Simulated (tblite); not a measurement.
Compound: C₇H₁₃P.
Bonds: C1–C2 (triple), C2–P3, P3–C4, P3–C5, C5–C6, C5–C7, C5–C8. Hydrogens: H9 on C1; H10, H11, H12 on C4; H13, H14, H15 on C6; H16, H17, H18 on C7; H19, H20, H21 on C8.

Computed with GFN2-xTB (tblite), gas phase: L-BFGS steps from a force-field or distance-geometry start until the largest atomic force falls under 0.01 eV/Å.

Step 18: E = -654.6598 eV
```
atom  x, y, z in Å  |  force x, y, z in eV/Å
C1      2.5244   -1.8904    0.8227   -0.012   0.014   0.014
C2      1.7913   -0.9359    0.8118    0.028   0.015   0.025
P3      0.8128    0.5178    1.0536   -0.005  -0.033  -0.004
C4      1.6973    1.5921   -0.1749    0.014   0.006  -0.001
C5     -0.7263   -0.0061    0.0748    0.006   0.006   0.017
C6     -0.4242   -0.5448   -1.3197   -0.007  -0.002  -0.001
C7     -1.4093   -1.0891    0.9123    0.001   0.011  -0.016
C8     -1.6405    1.2154   -0.0125   -0.006   0.003  -0.005
H9      3.1540   -2.7326    0.7869   -0.035   0.013  -0.026
H10     2.6393    1.8966    0.2769    0.052  -0.003   0.014
H11     1.1125    2.4878   -0.3717   -0.029   0.016   0.015
H12     1.9039    1.0702   -1.1052    0.016  -0.031  -0.026
H13     0.2650   -1.3858   -1.2706    0.010  -0.003   0.018
H14    -1.3485   -0.8859   -1.7851   -0.006  -0.019  -0.004
H15     0.0056    0.2204   -1.9617   -0.008   0.026  -0.002
H16    -0.7737   -1.9691    0.9990    0.009   0.008  -0.015
H17    -2.3504   -1.3835    0.4491   -0.002  -0.025   0.016
H18    -1.6194   -0.7208    1.9158    0.001   0.000  -0.006
H19    -2.5890    0.9443   -0.4727   -0.030  -0.008  -0.008
H20    -1.1903    2.0051   -0.6110    0.005   0.000  -0.016
H21    -1.8433    1.6111    0.9816   -0.001   0.006   0.011
```

Step 19: E = -654.6602 eV
```
atom  x, y, z in Å  |  force x, y, z in eV/Å
C1      2.5222   -1.8897    0.8226    0.001  -0.002   0.012
C2      1.7911   -0.9338    0.8149    0.006   0.025   0.017
P3      0.8098    0.5188    1.0531    0.014  -0.030   0.016
C4      1.6980    1.5912   -0.1739    0.014   0.009  -0.009
C5     -0.7285   -0.0056    0.0734    0.036   0.001   0.023
C6     -0.4242   -0.5456   -1.3200   -0.003   0.009  -0.004
C7     -1.4084   -1.0893    0.9117   -0.002   0.003  -0.003
C8     -1.6418    1.2167   -0.0127   -0.001  -0.011  -0.006
H9      3.1515   -2.7323    0.7838   -0.038   0.018  -0.021
H10     2.6403    1.8955    0.2781    0.042  -0.013   0.010
H11     1.1146    2.4875   -0.3714   -0.033   0.023   0.012
H12     1.9029    1.0685   -1.1043    0.023  -0.026  -0.020
H13     0.2675   -1.3847   -1.2699    0.000   0.001   0.021
H14    -1.3473   -0.8879   -1.7860   -0.015  -0.030  -0.007
H15     0.0043    0.2197   -1.9624   -0.003   0.033  -0.007
H16    -0.7707   -1.9681    0.9981    0.007   0.012  -0.016
H17    -2.3495   -1.3865    0.4512   -0.010  -0.024   0.009
H18    -1.6173   -0.7209    1.9155   -0.001   0.000  -0.003
H19    -2.5906    0.9457   -0.4724   -0.032  -0.002  -0.003
H20    -1.1906    2.0053   -0.6121   -0.001   0.000  -0.011
H21    -1.8422    1.6124    0.9824   -0.003   0.002  -0.008
```

Step 20: E = -654.6607 eV
```
atom  x, y, z in Å  |  force x, y, z in eV/Å
C1      2.5196   -1.8888    0.8226    0.011  -0.013   0.009
C2      1.7909   -0.9314    0.8183   -0.013   0.027   0.008
P3      0.8070    0.5194    1.0530    0.031  -0.004   0.027
C4      1.6990    1.5905   -0.1731    0.012   0.010  -0.014
C5     -0.7303   -0.0051    0.0721    0.046  -0.003   0.017
C6     -0.4242   -0.5463   -1.3205    0.001   0.018  -0.008
C7     -1.4074   -1.0894    0.9111   -0.005  -0.005   0.009
C8     -1.6431    1.2179   -0.0131    0.003  -0.021  -0.008
H9      3.1480   -2.7316    0.7802   -0.030   0.011  -0.016
H10     2.6420    1.8941    0.2795    0.021  -0.024  -0.001
H11     1.1162    2.4876   -0.3708   -0.024   0.016   0.011
H12     1.9022    1.0662   -1.1037    0.025  -0.012  -0.003
H13     0.2702   -1.3836   -1.2688   -0.011   0.008   0.020
H14    -1.3462   -0.8907   -1.7870   -0.015  -0.034  -0.005
H15     0.0029    0.2196   -1.9633   -0.002   0.032  -0.007
H16    -0.7674   -1.9667    0.9969    0.005   0.013  -0.015
H17    -2.3487   -1.3901    0.4535   -0.013  -0.018   0.001
H18    -1.6149   -0.7209    1.9150   -0.003  -0.001   0.001
H19    -2.5928    0.9472   -0.4719   -0.023   0.004   0.005
H20    -1.1909    2.0055   -0.6134   -0.009  -0.003  -0.005
H21    -1.8410    1.6136    0.9830   -0.006  -0.003  -0.026
```

Step 21: E = -654.6610 eV
```
atom  x, y, z in Å  |  force x, y, z in eV/Å
C1      2.5172   -1.8878    0.8228    0.011  -0.012   0.006
C2      1.7905   -0.9291    0.8212   -0.019   0.018   0.000
P3      0.8051    0.5199    1.0535    0.037   0.029   0.026
C4      1.7000    1.5900   -0.1726    0.007   0.008  -0.012
C5     -0.7311   -0.0048    0.0713    0.033  -0.005   0.005
C6     -0.4243   -0.5466   -1.3211    0.003   0.020  -0.007
C7     -1.4066   -1.0897    0.9106   -0.004  -0.009   0.014
C8     -1.6441    1.2185   -0.0135    0.005  -0.023  -0.008
H9      3.1444   -2.7306    0.7767   -0.017  -0.003  -0.012
H10     2.6438    1.8922    0.2808    0.000  -0.029  -0.013
H11     1.1172    2.4878   -0.3701   -0.009   0.003   0.010
H12     1.9022    1.0639   -1.1032    0.023   0.004   0.015
H13     0.2722   -1.3824   -1.2675   -0.018   0.014   0.014
H14    -1.3454   -0.8937   -1.7880   -0.005  -0.029   0.003
H15     0.0016    0.2200   -1.9642   -0.005   0.024  -0.004
H16    -0.7643   -1.9653    0.9955    0.004   0.009  -0.011
H17    -2.3482   -1.3935    0.4555   -0.009  -0.010  -0.004
H18    -1.6129   -0.7208    1.9147   -0.006  -0.003   0.004
H19    -2.5950    0.9486   -0.4714   -0.008   0.006   0.012
H20    -1.1914    2.0055   -0.6146   -0.015  -0.007  -0.001
H21    -1.8400    1.6146    0.9831   -0.007  -0.005  -0.036
```

Question: Estimate the geometry and energy of step 22. (The exact step hangs on the optimiser's Hessian estimate; all steps are aligned on step 21, rigid shifts and turns removed.)

Answer: E = -654.6613 eV, largest force 0.058 eV/Å
```
atom  x, y, z in Å  |  force x, y, z in eV/Å
C1      2.5152   -1.8869    0.8231    0.004  -0.003   0.003
C2      1.7901   -0.9270    0.8235   -0.015   0.003  -0.004
P3      0.8044    0.5209    1.0544    0.029   0.048   0.016
C4      1.7010    1.5898   -0.1723    0.002   0.005  -0.005
C5     -0.7312   -0.0046    0.0709    0.008  -0.003  -0.004
C6     -0.4243   -0.5465   -1.3217    0.003   0.016  -0.003
C7     -1.4061   -1.0900    0.9104   -0.001  -0.008   0.011
C8     -1.6448    1.2185   -0.0141    0.004  -0.017  -0.008
H9      3.1411   -2.7299    0.7736   -0.006  -0.017  -0.009
H10     2.6455    1.8902    0.2815   -0.012  -0.026  -0.020
H11     1.1179    2.4881   -0.3692    0.007  -0.008   0.007
H12     1.9026    1.0621   -1.1026    0.018   0.015   0.024
H13     0.2736   -1.3811   -1.2661   -0.016   0.017   0.005
H14    -1.3449   -0.8967   -1.7886    0.008  -0.018   0.012
H15     0.0004    0.2209   -1.9651   -0.010   0.013  -0.001
H16    -0.7617   -1.9640    0.9942    0.003   0.001  -0.004
H17    -2.3479   -1.3965    0.4571    0.000   0.001  -0.007
H18    -1.6114   -0.7209    1.9145   -0.007  -0.006   0.006
H19    -2.5970    0.9498   -0.4708    0.007   0.001   0.015
H20    -1.1921    2.0054   -0.6157   -0.018  -0.010  -0.001
H21    -1.8393    1.6153    0.9825   -0.008  -0.006  -0.034
```

The energy changes by -0.0003 eV. The first-order estimate −F·Δx gives -0.0004 eV and the mean of the old and new forces, exact on a quadratic surface, -0.0003 eV. The step makes an angle of 69° with the force vector and moves no atom by more than 0.005 Å.

What follows is the cost of the whole relaxation. The run took 0.43 s wall on one thread, Arm Neoverse V1 (aarch64), on a shared host.
